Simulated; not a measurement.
Values are calculated unless marked as measured or tabulated.
Q: Lr3+, configuration [Rn] 5f14 (the NIST ground configuration). Level of theory: non-relativistic Kohn-Sham, B86b exchange with PBE correlation, spin-unpolarised, spherical densities, point nucleus; relativity is left out, which matters for an element this heavy (a radial shooting solver on a logarithmic mesh with Libxc functionals). Some entries of the table are withheld. Estimate them.

orbital,occ.,eigenvalue (eV),<r> (bohr)
1s,2,-127040.0,0.01467
2s,2,-22557.12,0.06113
2p,6,-21908.56,0.05148
3s,2,-5908.886,0.1509
3p,6,(1),(2)
3d,10,-4975.262,0.1230
4s,2,-1591.074,(3)
4p,6,-1434.679,0.3132
4d,10,-1141.429,0.3057
4f,14,-730.2251,0.2858
5s,2,(4),0.6327
5p,6,-302.8720,0.6532
5d,10,-186.8317,0.7070
6s,2,(5),1.431
6p,6,-50.7999,1.595
5f,14,-47.1586,0.9186
6d,0,-24.9775,2.188
7s,0,-21.1060,3.292

A: 
(1) 3p eigenvalue (eV): -5583.445
(2) 3p <r> (bohr): 0.1427
(3) 4s <r> (bohr): 0.3155
(4) 5s eigenvalue (eV): -367.8093
(5) 6s eigenvalue (eV): -68.9112

The run behind this needed 0.14 s on one thread (processor not recorded).
